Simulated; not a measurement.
Computed with an electronic-structure code on PBE0-D4/def2-TZVP structures; ΔE is electronic, products minus reactants. CCSD(T)/CBS adds triple-zeta CCSD(T) − MP2 to the extrapolated MP2 energy (def2 sets, frozen cores). This one scheme is used for every species. Double bonds are as drawn, so ΔE can hold a change between cis and trans. DFT in def2-TZVPP. One conformer a species, not always the lowest.

Consider the formal exchange of groups at a C–B bond: `NB(F)/C=C/[SiH3]` + BH₃ → `B/C=C/[SiH3]` + `NBF`.

Q: Is it downhill or uphill in electronic energy at CCSD(T)/CBS, and by how much? (Best estimate.)

A: Computed: Downhill: ΔE = -3.0 kcal/mol.

Q: What do these levels give: revPBE-D4, r2SCAN-D4, B97M-V, r2SCAN0-D4, BHLYP-D4, ωB97M-V, r2SCANh, r2SCAN0, CAM-B3LYP, CCSD(T)/def2-SVP, HF/def2-TZVPP, CCSD(T)/def2-TZVPP? (An estimate is asked.)

A: Computed: revPBE-D4 -3.8, r2SCAN-D4 -3.2, B97M-V -3.2, r2SCAN0-D4 -2.9, BHLYP-D4 -2.8, ωB97M-V -3.0, r2SCANh -3.3, r2SCAN0 -3.2, CAM-B3LYP -3.7, CCSD(T)/def2-SVP -2.7, HF/def2-TZVPP -2.5, CCSD(T)/def2-TZVPP -2.8 kcal/mol.

Largest T1 diagnostic among the species: 0.012.

From PBE to PBE0 (25 % exact exchange), in def2-TZVPP and without D4, ΔE moves by +0.9 kcal/mol. Leaving LDA and LC-ωPBE aside and taking each functional with its dispersion term where it has one, the values, not all of them listed here, spread over 1.6 kcal/mol, from PBE-D4 to ωB97X-V.

Wall-clock times of runs on species here (4 to 13 atoms): revPBE-D4/def2-TZVPP single point (4 runs), 0.35 to 3.2 s each; CCSD(T)/def2-TZVPP single point (4 runs), 0.85 s to 7.1 min each. They ran on 2 to 4 threads of Arm Neoverse V1 or Intel Xeon at 2.6 GHz (where recorded). Some hosts were shared, so the times are rough. The program was a development build.
